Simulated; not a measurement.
Calculated with an electronic-structure code (gas phase, PBE0-D4/def2-TZVP geometries, no zero-point term in ΔE). CBS: MP2 limit from def2 TZ/QZ plus the TZ coupled-cluster correction, frozen cores. This one scheme is used for every species, atoms too. Functionals use def2-TZVPP. B3LYP here is the variant with VWN-RPA as its local correlation; programs differ in this. No spin–orbit coupling; open shells (•) take unrestricted orbitals. Spin–orbit coupling would lower the free atoms: a little for C, Cl, Si. Each species was taken in one conformer, which may not be the lowest.

Reaction (atomization): `CN([SiH2]Cl)[SiH2]Cl` → C• + 2 Cl• + 7 H• + N• + 2 Si•

```json
{"level": "PBE-D4", "ΔE (kJ/mol)": "4481.1", "difference from CCSD(T)/CBS": "15.5"}
{"level": "r2SCAN-D4", "ΔE (kJ/mol)": "4456.1", "difference from CCSD(T)/CBS": "-9.5"}
{"level": "PBE0-D4", "ΔE (kJ/mol)": "4441.1", "difference from CCSD(T)/CBS": "-24.5"}
{"level": "B3LYP-D4", "ΔE (kJ/mol)": "4445.7", "difference from CCSD(T)/CBS": "-19.9"}
{"level": "ωB97X-V", "ΔE (kJ/mol)": "4490.5", "difference from CCSD(T)/CBS": "24.9"}
{"level": "ωB97M-V", "ΔE (kJ/mol)": "4481.3", "difference from CCSD(T)/CBS": "15.7"}
{"level": "B2PLYP", "ΔE (kJ/mol)": "4390.5", "difference from CCSD(T)/CBS": "-75.1"}
{"level": "PBE", "ΔE (kJ/mol)": "4441.0", "difference from CCSD(T)/CBS": "-24.6"}
{"level": "r2SCAN", "ΔE (kJ/mol)": "4445.9", "difference from CCSD(T)/CBS": "-19.7"}
{"level": "PBE0", "ΔE (kJ/mol)": "4406.5", "difference from CCSD(T)/CBS": "-59.1"}
{"level": "B3LYP", "ΔE (kJ/mol)": "4381.0", "difference from CCSD(T)/CBS": "-84.6"}
{"level": "HF/def2-TZVPP", "ΔE (kJ/mol)": "3299.4", "difference from CCSD(T)/CBS": "-1166.2"}
{"level": "MP2/def2-TZVPP", "ΔE (kJ/mol)": "4391.6", "difference from CCSD(T)/CBS": "-74.0"}
{"level": "SCS-MP2/def2-TZVPP", "ΔE (kJ/mol)": "4389.3", "difference from CCSD(T)/CBS": "-76.3"}
{"level": "CCSD/def2-TZVPP", "ΔE (kJ/mol)": "4270.7", "difference from CCSD(T)/CBS": "-194.9"}
{"level": "CCSD(T)/def2-TZVPP", "ΔE (kJ/mol)": "4331.7", "difference from CCSD(T)/CBS": "-133.9"}
{"level": "HF/def2-QZVPP", "ΔE (kJ/mol)": "3309.2", "difference from CCSD(T)/CBS": "-1156.4"}
{"level": "MP2/def2-QZVPP", "ΔE (kJ/mol)": "4471.8", "difference from CCSD(T)/CBS": "6.2"}
{"level": "SCS-MP2/def2-QZVPP", "ΔE (kJ/mol)": "4478.8", "difference from CCSD(T)/CBS": "13.2"}
{"level": "HF/CBS(def2)", "ΔE (kJ/mol)": "3310.6", "difference from CCSD(T)/CBS": "-1155.0"}
{"level": "MP2/CBS(def2)", "ΔE (kJ/mol)": "4525.5", "difference from CCSD(T)/CBS": "59.9"}
{"level": "CCSD/CBS(def2)", "ΔE (kJ/mol)": "4404.6", "difference from CCSD(T)/CBS": "-61.0"}
{"level": "CCSD(T)/CBS", "ΔE (kJ/mol)": "4465.6", "difference from CCSD(T)/CBS": "0"}
```

Largest T1 diagnostic among the species: 0.012.

From PBE to PBE0 (25 % exact exchange), in def2-TZVPP and without D4, ΔE moves by −34.5 kJ/mol: exact exchange takes away binding that semilocal exchange gives to molecules. In def2-TZVPP, CCSD(T) changes the Hartree–Fock value by +1032.2 kJ/mol (the triples alone add +60.9 kJ/mol) and MP2 changes it by +1092.2 kJ/mol; breaking electron pairs costs correlation energy, which Hartree–Fock lacks.

For atomizations the MP2-based limit and the directly extrapolated one differ by several kJ/mol either way, and by 10 to 25 for some Ge, Se and Sn compounds, so smaller differences from it don't rank the levels.

Wall times of runs on species here (13 atoms): PBE0-D4/def2-TZVPP single point, 3 s; PBE-D4/def2-TZVPP single point, 3.3 s; wB97X-V/def2-TZVPP single point, 3.9 s; wB97M-V/def2-TZVPP single point, 3.9 s; B3LYP-D4/def2-TZVPP single point, 4.3 s; PBE0-D4/def2-TZVP relaxation, 63 s. They ran on one NVIDIA H100 GPU, with 2 threads of AMD EPYC 7R13. The hosts and some GPUs were shared, and the program was a development build.
